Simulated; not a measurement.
`[SiH3]C1=NC1` + `[AlH2][SeH]` → `[AlH2][Se][SiH3]` + `C1=NC1` at 298.15 K and 1 bar (ligand exchange at the Si–C bond).

Gas-phase electronic energies from the program, PBE0-D4/def2-TZVP geometries. CCSD(T)/CBS is the MP2 limit (def2-TZVPP, def2-QZVPP) plus CCSD(T) − MP2 in def2-TZVPP, frozen cores. For Se outer-core shells are correlated without core-valence functions, which leaves a few kJ/mol of doubt a bond. Scalar relativity is left out up to krypton.

```json
{"species": "`[SiH3]C1=NC1`", "CCSD(T)/CBS energy (Eh)": "-422.80550", "H − E (kJ/mol)": "176.6", "S (J/(mol·K))": "305.1"}
{"species": "`[AlH2][SeH]`", "CCSD(T)/CBS energy (Eh)": "-2644.54675", "H − E (kJ/mol)": "70.0", "S (J/(mol·K))": "281.5"}
{"species": "`[AlH2][Se][SiH3]`", "CCSD(T)/CBS energy (Eh)": "-2934.85173", "H − E (kJ/mol)": "124.6", "S (J/(mol·K))": "344.8"}
{"species": "`C1=NC1`", "CCSD(T)/CBS energy (Eh)": "-132.51911", "H − E (kJ/mol)": "129.6", "S (J/(mol·K))": "245.4"}
```

H − E and S are ideal-gas, rigid-rotor, harmonic terms from PBE0-D4/def2-TZVP. 1 Eh = 2625.50 kJ/mol, R = 8.31446 J/(mol·K).

Q: By hand: ΔE, ΔH, ΔS and ΔG.

A: ΔE = (-2934.85173) + (-132.51911) − (-422.80550) − (-2644.54675) = -0.01859 Eh = -48.8 kJ/mol. Δ(H − E) = 124.6 + 129.6 − 176.6 − 70.0 = 7.6, so ΔH = -41.2 kJ/mol. ΔS = 344.8 + 245.4 − 305.1 − 281.5 = 3.6 J/(mol·K). ΔG = -41.2 − 298.15 × (3.6)/1000 = -42.3 kJ/mol.

Q: By hand: the equilibrium constant, and the temperature at which ΔG would vanish if ΔH and ΔS stayed fixed.

A: log₁₀ K = −ΔG/(RT ln 10) = 7.4. ΔH and −TΔS have one sign here, so there is no such temperature.

The number of gas molecules stays the same, so ΔS is small and ΔH decides. A doubt of 5 kJ/mol in ΔE shifts log₁₀ K by 0.9 here. These are equilibria of isolated gas molecules and say nothing of rates. Largest T1 diagnostic: 0.012 (customary marks: 0.02 for closed shells, 0.045 for open ones).

ΔS is within the doubt of such terms, so its sign, and with it that verdict, could turn.

Wall times of runs on species here (5 to 9 atoms): PBE0-D4/def2-TZVPP single point (4 runs), 1.1 to 4.4 s each; PBE0-D4/def2-TZVP relaxation (4 runs), 7 to 77 s each; MP2/def2-QZVPP single point (4 runs), 6 to 25 s each; CCSD(T)/def2-TZVPP single point (4 runs), 8.5 to 86 s each; PBE0-D4/def2-TZVP vibrational analysis (4 runs), 30 s to 2.5 min each. They ran on 2 threads of Arm Neoverse V1 or Intel Xeon 6975P-C (where recorded). Some hosts were shared, and the program was a development build.
